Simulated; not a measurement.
A set of 12 reactions (ligand exchange), with CCSD(T)/CBS values in kJ/mol:

```
                                                                                     reaction      ΔE
                      `O=C([SiH3])S[SiH3]` + `C=C[SiH2]N` → `C=C[SiH2]N[SiH3]` + `O=CS[SiH3]`   -67.7
                         `[F][GeH2][NH][GeH3]` + `CNBF` → `C[N]([GeH3])BF` + `[NH2][GeH2][F]`     6.3
                         `[CH3][Ti]([OH])([OH])[OH]` + H–F → `[CH3][Ti]([OH])([OH])[F]` + H₂O   -49.1
             `C[Si@@H](O)O[Si@H](O)Cl` + `O[SiH](O)S` → `O[SiH](O)S[SiH](O)Cl` + `C[SiH](O)O`    62.7
`[CH3][Al]([AlH2])[SiH3]` + `[F][Al]([F])[SH]` → `[F][Al]([F])[S][AlH2]` + `[CH3][AlH][SiH3]`  -145.1
                                           `[NH2][SnH2][OH]` + H₂Se → `[OH][SnH2][SeH]` + NH₃   -91.1
                       `[CH3][Nb](=[NH])([NH2])[F]` + HCl → `[NH]=[Nb]([NH2])([F])[Cl]` + CH₄  -184.9
                       `FC1=C([SiH3])N1` + `[NH2][Mg][OH]` → `[NH2][Mg][O][SiH3]` + `FC1=CN1`   -82.4
                                                       `COB(F)F` + CH₃NH₂ → `CNB(F)F` + CH₃OH    11.4
                                  `O=C[SiH](F)[SiH3]` + `OC=S` → `F[SiH]([SiH3])OC=S` + `C=O`  -111.3
                                               `N[SiH2]B(O)Cl` + HCl → `OB(Cl)Cl` + `N[SiH3]`   -94.8
                           `C[CH]([SiH3])[SnH3]` + `CC(=O)O` → `CC(=O)[O][SnH3]` + `CC[SiH3]`   -61.0
```

Program: an electronic-structure code. Geometries: PBE0-D4/def2-TZVP. ΔE: electronic, gas phase. CCSD(T)/CBS adds triple-zeta CCSD(T) − MP2 to the extrapolated MP2 energy (def2 sets, frozen cores). This one scheme is used for every species. DFT in def2-TZVPP. B3LYP here is the variant with VWN-RPA as its local correlation; programs differ in this. Elements past krypton have def2 core potentials. For Ge, Mg, Nb, Se, Sn, Ti outer-core shells are correlated without core-valence functions, which leaves a few kJ/mol of doubt a bond. Scalar relativity is left out up to krypton. Each species was taken in one conformer, which may not be the lowest. Close contacts that the SMILES don't draw, and that count in the energies: Al···F 1.99 Å in `[F][Al]([F])[S][AlH2]`; Sn···O 2.65 Å in `CC(=O)[O][SnH3]`.

Question: Give the mean, mean absolute and largest difference (level minus CCSD(T)/CBS, kJ/mol) for: PBE-D4, PBE0-D4, B3LYP-D4, ωB97M-V, B2PLYP, PBE, r2SCAN, HF/def2-TZVPP, MP2/def2-TZVPP, SCS-MP2/def2-TZVPP, CCSD(T)/def2-TZVPP, MP2/def2-QZVPP, SCS-MP2/def2-QZVPP, MP2/CBS(def2). (Best estimate.)

Answer: The calculation gave: 
```json
{"level": "PBE-D4", "mean": "3.3", "mean absolute": "8.9", "largest": "19.5"}
{"level": "PBE0-D4", "mean": "1.2", "mean absolute": "5.8", "largest": "11.5"}
{"level": "B3LYP-D4", "mean": "0.3", "mean absolute": "3.7", "largest": "8.1"}
{"level": "ωB97M-V", "mean": "-1.6", "mean absolute": "3.3", "largest": "-11.5"}
{"level": "B2PLYP", "mean": "-1.1", "mean absolute": "4.0", "largest": "-10.0"}
{"level": "PBE", "mean": "3.3", "mean absolute": "9.0", "largest": "22.5"}
{"level": "r2SCAN", "mean": "-1.7", "mean absolute": "5.6", "largest": "-12.1"}
{"level": "HF/def2-TZVPP", "mean": "-4.4", "mean absolute": "12.3", "largest": "23.1"}
{"level": "MP2/def2-TZVPP", "mean": "-2.3", "mean absolute": "4.8", "largest": "-10.6"}
{"level": "SCS-MP2/def2-TZVPP", "mean": "-1.8", "mean absolute": "4.2", "largest": "-9.7"}
{"level": "CCSD(T)/def2-TZVPP", "mean": "1.2", "mean absolute": "2.3", "largest": "6.9"}
{"level": "MP2/def2-QZVPP", "mean": "-3.1", "mean absolute": "4.8", "largest": "-12.0"}
{"level": "SCS-MP2/def2-QZVPP", "mean": "-2.6", "mean absolute": "3.9", "largest": "-9.0"}
{"level": "MP2/CBS(def2)", "mean": "-3.5", "mean absolute": "5.4", "largest": "-13.8"}
```

The largest T1 diagnostic in the set is 0.023, for `[CH3][Ti]([OH])([OH])[OH]` (customary mark 0.02).

CCSD(T)/CBS is a level of theory with its own doubt, and the functionals carry their triple-zeta basis error, so these figures describe this set and don't rank the functionals.

Wall times of runs on species here (2 to 14 atoms): PBE-D4/def2-TZVPP single point (47 runs), 0.2 to 14 s each on 2 to 4 threads, plus one NVIDIA H100 GPU for 3 of the runs; B3LYP-D4/def2-TZVPP single point (47 runs), 0.25 to 11 s each on 2 to 4 threads, plus one NVIDIA H100 GPU for 3 of the runs; CCSD(T)/def2-QZVPP single point (13 runs), 0.75 to 87 s each on 2 to 4 threads, plus one NVIDIA H100 GPU for 3 of the runs; wB97M-V/def2-TZVPP single point (47 runs), 0.55 to 27 s each on 2 to 4 threads, plus one NVIDIA H100 GPU for 3 of the runs; PBE0-D4/def2-TZVP relaxation (47 runs), 0.65 s to 4.7 min each on 2 to 4 threads, plus one NVIDIA H100 GPU for 4 of the runs; PBE0-D4/def2-TZVP vibrational analysis (40 runs), 0.8 s to 5.3 min each on 2 to 4 threads, plus one NVIDIA H100 GPU for one of the runs. They ran on various AMD EPYC, Arm Neoverse and Intel Xeon processors (where recorded). Some hosts and some GPUs were shared, and the program was a development build.
